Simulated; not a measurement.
Question: These are the eigenvalues of the occupied orbitals of an atom or ion with whole-number occupations (hartree). All-electron calculation, Dirac Kohn-Sham, OLYP, spin-unpolarised, spherical densities, finite nucleus; Fermi nuclear charge, rms radius of each element as measured or else 0.836 A^(1/3) + 0.57 fm. Program: a radial shooting solver on a logarithmic mesh with Libxc functionals.

1s1/2: -5002.861
2s1/2: -1082.862
2p1/2: -1053.680
2p3/2: -869.1366
3s1/2: -388.3031
3p1/2: -375.2602
3p3/2: -330.1425
3d3/2: -310.3518
3d5/2: -301.2910
4s1/2: -193.0731
4p1/2: -187.3103
4p3/2: -171.2274

Which element is it, and in what charge state? The configuration may be excited. Open shells, if any, are shared by 2j + 1.

Answer: Z = 97, berkelium, charge +67: Bk67+ in [Ar] 3d10 4s1 4p1. The list shows which subshells hold electrons but not how many an open one holds; the 1s level, -5002.9 hartree, gives Z - s = 100.0 by -(Z - s)^2/2, which with screening and relativity narrows Z to a few neighbours, and the depths of the outer levels then fix element, charge and occupations together.

Run time: the run behind this took 0.09 s of wall time on one thread (processor not recorded).
